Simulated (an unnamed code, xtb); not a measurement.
# Ranking isomers of C2H4ClSi−

11 gas-phase structures of C2H4ClSi−, found in a search over its isomers (lower ones may exist). Each was relaxed with GFN2-xTB; where two conformers were screened, the lower at r2SCAN-D4/def2-SVPD is listed:

A. `Cl[Si@@H]1[CH-]C1`, a singlet
B. `C/[C-]=[SiH]\Cl`, a singlet
C. `[H]/[C-]=C\[SiH2]Cl`, a singlet
D. `C=C[SiH-]Cl`, a singlet
E. `Cl[Si-]1CC1`, a singlet
F. a singlet given by its coordinates
G. `C=[Si]([CH2-])Cl`, a singlet
H. `C=[C-][SiH2]Cl`, a singlet
I. `[H]/[C-]=[Si](/C)Cl`, a singlet
J. `[SiH3]/C=[C-]/Cl`, a singlet
K. a singlet given by its coordinates

F (Å):

```xyz
8

C    -1.5714   -1.5973    0.4269
C    -0.2741   -0.9166    0.0889
Cl    2.4816    0.9354   -0.0112
Si    0.4115    0.3009    1.1740
H    -2.3420   -1.4453   -0.3454
H    -1.9725   -1.2106    1.3680
H    -1.4604   -2.6872    0.5411
H     0.1713   -1.2496   -0.8479
```

Close contacts (Å): C1–C2 1.50, C2–Si4 1.77, Cl3–Si4 2.47, C1–H5 1.10, C1–H6 1.09, C1–H7 1.10, C2–H8 1.09.

K (Å):

```xyz
8

C    -0.6127   -1.8930    0.9929
C     0.1897   -0.9126    1.4043
Cl   -2.2332   -1.1743   -2.0383
Si   -0.6991   -0.5271   -0.2553
H    -0.9028   -2.8743    1.3578
H     0.8169   -0.8446    2.2990
H    -1.5491    0.6420   -0.0144
H     0.3477   -0.3869   -1.2708
```

Close contacts (Å): C1–C2 1.33, C1–Si4 1.85, C2–Si4 1.92, Cl3–Si4 2.44, C1–H5 1.09, C2–H6 1.09, Si4–H7 1.47, Si4–H8 1.47.

**Question.** Estimate their order in r2SCAN-D4/def2-SVPD energy at these geometries, lowest first.

**Answer.** Calculated order at r2SCAN-D4/def2-SVPD: E (0.000), F (0.217), D (0.263), G (0.971), H (0.975), K (1.060), I (1.543), C (1.607), A (1.814), B (1.938), J (2.399) eV. Less than 1 kcal/mol parts G and H, so the order within that pair means little.

Energies above the lowest of each column, in eV; the last columns are at PBE0-D3(BJ)/def2-SVPD geometries and were run for some of them only (a dash: not run or not comparable):

| structure | GFN2-xTB | HF/STO-3G | r2SCAN-D4/def2-SVPD | PBE0-D3(BJ)/def2-SVPD | CCSD(T)/def2-SVPD + ΔMP2/def2-TZVPPD |
| --- | --- | --- | --- | --- | --- |
| E | 0.111 | 0.000 | 0.000 | 0.000 | 0.000 |
| F | 0.155 | 1.375 | 0.217 | 0.225 | 0.093 |
| D | 0.000 | 0.731 | 0.263 | 0.305 | 0.155 |
| G | 0.515 | 3.822 | 0.971 | – | – |
| H | 0.053 | 2.483 | 0.975 | – | – |
| K | 0.594 | 2.667 | 1.060 | – | – |
| I | 1.046 | 4.113 | 1.543 | – | – |
| C | 0.761 | 2.827 | 1.607 | – | – |
| A | 0.765 | 3.290 | 1.814 | – | – |
| B | 0.918 | 4.444 | 1.938 | – | – |
| J | 0.999 | 2.872 | 2.399 | – | – |

CCSD(T)/def2-SVPD + ΔMP2/def2-TZVPPD puts E lowest of those it was run on; GFN2-xTB picks D. Some further structures that were screened fall inside this span and aren't listed. Flexible structures stand in one conformer each, not always the lowest. Frequencies (PBE0-D3(BJ)/def2-SVPD) were run for D, E, F alone. ΔMP2 is the change of the MP2 energy from the smaller to the larger basis.

Over these structures GFN2-xTB departs from r2SCAN-D4/def2-SVPD by 0.385 eV on average once a common shift is removed. The r2SCAN-D4/def2-SVPD energy: about 2.1 s on a shared host (unnamed code).

Hardware used for the timed runs behind this: 2 threads of Arm Neoverse V2. The machines were shared with other jobs. The unnamed code was a development build.
